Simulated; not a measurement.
Ionisation ladder of tin, from Sn I to Sn XXII. Each ion is in the ground configuration listed by NIST, and IE = E(next ion) - E(this ion). Calculated with a radial shooting solver on a logarithmic mesh with Libxc functionals: scalar-relativistic Kohn-Sham, exchange-only LDA, spin-polarised, spherical densities, point nucleus; open shells are filled with parallel spins first (spin-orbit coupling, left out, can overturn this in heavy ions).

species       configuration  E (hartree)  IE, Delta-SCF (eV)  -e(HOMO) (eV)     HOMO  <r> HOMO (bohr)  IE, NIST (eV)       kind  error (eV)
Sn I      [Kr] 4d10 5s2 5p2  -6167.12966               6.643          3.551    5p up             3.29          7.344       exp.      -0.701
Sn II     [Kr] 4d10 5s2 5p1  -6166.88553              13.421          9.913    5p up             2.93         14.633       exp.      -1.212
Sn III        [Kr] 4d10 5s2  -6166.39231              29.718         25.237       5s             2.22         30.506       exp.      -0.788
Sn IV         [Kr] 4d10 5s1  -6165.30017              40.686         35.868    5s up             2.13          40.74       exp.      -0.054
Sn V              [Kr] 4d10  -6163.80500              75.138         66.081       4d             1.07          77.03       exp.      -1.892
Sn VI              [Kr] 4d9  -6161.04372              93.933         84.394  4d down             1.04             94     theory      -0.067
Sn VII             [Kr] 4d8  -6157.59174              113.63         103.66  4d down             1.01            113     theory        +0.7
Sn VIII            [Kr] 4d7  -6153.41609              134.11         123.77  4d down            0.985            135     theory        -0.9
Sn IX              [Kr] 4d6  -6148.48757              155.29         144.63  4d down            0.961            156     theory        -0.7
Sn X               [Kr] 4d5  -6142.78079              184.06         172.63    4d up            0.935            184     theory        +0.1
Sn XI              [Kr] 4d4  -6136.01685              207.45         195.68    4d up            0.914            208     theory        -0.6
Sn XII             [Kr] 4d3  -6128.39321              231.50         219.42    4d up            0.895            232     theory        -0.5
Sn XIII            [Kr] 4d2  -6119.88563              256.17         243.79    4d up            0.878            258     theory        -1.8
Sn XIV             [Kr] 4d1  -6110.47172              281.38         268.75    4d up            0.861            282     theory        -0.6
Sn XV                  [Kr]  -6100.13128              381.39         367.83       4p            0.791            379     theory        +2.4
Sn XVI    [Ar] 3d10 4s2 4p5  -6086.11551              408.83         395.23  4p down            0.782            407     theory        +1.8
Sn XVII   [Ar] 3d10 4s2 4p4  -6071.09125              436.16         422.69  4p down            0.772            437     theory        -0.8
Sn XVIII  [Ar] 3d10 4s2 4p3  -6055.06276              472.37         458.01    4p up            0.762            466     theory        +6.4
Sn XIX    [Ar] 3d10 4s2 4p2  -6037.70355              501.44         487.04    4p up            0.753            506     theory        -4.6
Sn XX     [Ar] 3d10 4s2 4p1  -6019.27605              530.37         516.11    4p up            0.745            537     theory        -6.6
Sn XXI        [Ar] 3d10 4s2  -5999.78537              610.50         596.59       4s            0.714            608     theory        +2.5
Sn XXII       [Ar] 3d10 4s1  -5977.35003              644.40         630.26    4s up            0.707          642.4  semi-emp.        +2.1

Reference values: NIST Atomic Spectra Database (exp. = measured, semi-emp. = semi-empirical, theory = theoretical value adopted there). The ionisation energy per charge of the ion left behind rises most, in proportion, at Sn V ([Kr] 4d10), from 10.171 to 15.028 eV. Against the entries that are not theoretical the mean signed error is -3.8 % and the largest -9.5 %. Open shells are spherical and high-spin; term and fine-structure splittings are not resolved. Spin-orbit splitting is averaged out at the scalar-relativistic level.

Time and hardware: 23 timed runs behind this took 0.13 to 0.21 s of wall time each (median 0.17 s), on one thread (processor not recorded).
